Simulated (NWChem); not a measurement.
# BH₂SClF₂; SMILES of its parts ClB(F)F.S

```xyz
7

B      0.5438     0.6696    -0.0026
F      1.2272     0.5398    -1.1185
F      1.1491     0.4473     1.1473
Cl    -1.0286     1.4522    -0.0187
S     -0.4045    -2.0238    -0.0892
H      0.7545    -2.5713     0.3350
H     -0.9033    -1.9671     1.1637
```
Atoms are numbered in this order, from 1.

Computed with NWChem. Pople sets run with spherical d functions. Structure relaxed at the PBE0/def2-SVP level.

What does the run give for PBE/6-311G**? Quantities: highest occupied level (eV); orbital gap (eV); dipole (D).


| Quantity | Value |
|---|---|
| highest occupied level (eV) | -6.92 |
| orbital gap (eV) | 6.03 |
| dipole (D) | 2.00 |
